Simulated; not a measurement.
Charge is removed step by step from the 4f down level of the americium ion Am2+, starting from [Xe] 4f(up 7, down 7) 5d10 5f7 6s2 6p6. All-electron calculation, scalar-relativistic Kohn-Sham, PBE, spin-polarised, spherical densities, point nucleus; open shells are filled with parallel spins first (spin-orbit coupling, left out, can overturn this in heavy ions). Program: a radial shooting solver on a logarithmic mesh with Libxc functionals.

\begin{tabular}{lrrr}
removed (e) & E - E(0) (eV) & eigenvalue (eV) & E minus straight line (eV) \\ \hline
0 & 0.000 & -453.03 & 0.000 \\
0.125 & 56.852 & -457.45 & -1.986 \\
0.25 & 114.26 & -461.93 & -3.416 \\
0.375 & 172.23 & -466.45 & -4.285 \\
0.5 & 230.77 & -471.02 & -4.586 \\
0.625 & 289.88 & -475.63 & -4.313 \\
0.75 & 349.57 & -480.29 & -3.462 \\
0.875 & 409.84 & -484.99 & -2.026 \\
1 & 470.70 & -489.73 & 0.000 \\
\end{tabular}

Removing the whole electron costs 470.70 eV by Delta-SCF, against 453.03 eV from minus the eigenvalue at the starting occupation. Slater's transition state (half an electron removed) gives 471.02 eV. Integrating minus the eigenvalue over the occupation (Janak's theorem) gives 471.14 eV. In this scalar-relativistic scheme the density is built from large components alone, so the theorem holds only approximately. The mean slope of the eigenvalue, de/dn, is 36.7 eV per electron.

Run times: 9 timed runs behind this took 0.39 to 0.53 s of wall time each (median 0.43 s), on one thread (processor not recorded).
